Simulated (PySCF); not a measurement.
Some computed properties have been withheld. Give your best values.

Compound: C4H3F3O2.
SMILES: `COC(=O)C(F)=C(F)F`

Conformer (atom-mapped SMILES and torsion angles): `[CH3:1][O:2][C:3](=[O:4])[C:5]([F:6])=[C:7]([F:8])[F:9]`: C1–O2–C3–O4 0°, O2–C3–C5–F6 0°.

```json
{"property": "point group of the GFN2-xTB geometry", "level": "GFN2-xTB", "value": "?"}
{"property": "rotational constants A, B, C of the GFN2-xTB geometry", "level": "GFN2-xTB", "value": "3.326, 1.040, 0.796 GHz"}
{"property": "dipole moment", "level": "PBE0/pcSseg-1", "value": "1.76 D"}
{"property": "HOMO energy", "level": "PBE0/pcSseg-1", "value": "?"}
{"property": "LUMO energy", "level": "PBE0/pcSseg-1", "value": "-1.37 eV"}
{"property": "13C chemical shifts (computed TMS as zero) by class", "level": "GIAO PBE0/pcSseg-1", "value": "?"}
{"property": "1H chemical shifts (computed TMS as zero) by class", "level": "GIAO PBE0/pcSseg-1", "value": "4.10 (3 H) ppm"}
{"property": "isotropic shieldings of nuclei other than C and H, by class", "level": "GIAO PBE0/pcSseg-1", "value": "-80 (1 O), 149 (1 O), 254 (1 F), 266 (1 F), 374 (1 F) ppm"}
```

The electronic properties come from PySCF, for the isolated species, density fitting.

The point group of the GFN2-xTB geometry?

Cs.

What are the 13C chemical shifts (computed TMS as zero) by class?

172.0 (1 C), 166.3 (1 C), 131.7 (1 C), 54.5 (1 C) ppm.

What is the HOMO energy?

-7.96 eV.

In atomic units the dipole is 0.69 e·bohr (1 au = 2.5417 D). The rotational constants make it an asymmetric top with κ = (2B − A − C)/(A − C) = -0.81, nearer the prolate limit (−1). With B = h/(8π²I), that is 505.379 GHz u Å² over I, the principal moments of inertia are 152.0, 485.9 and 634.7 u Å² (most abundant isotopes).

For the NMR shielding job (PBE0/pcSseg-1), on Arm Neoverse V2, one thread (shared host), this took 16 s.

One conformer stands for the species.
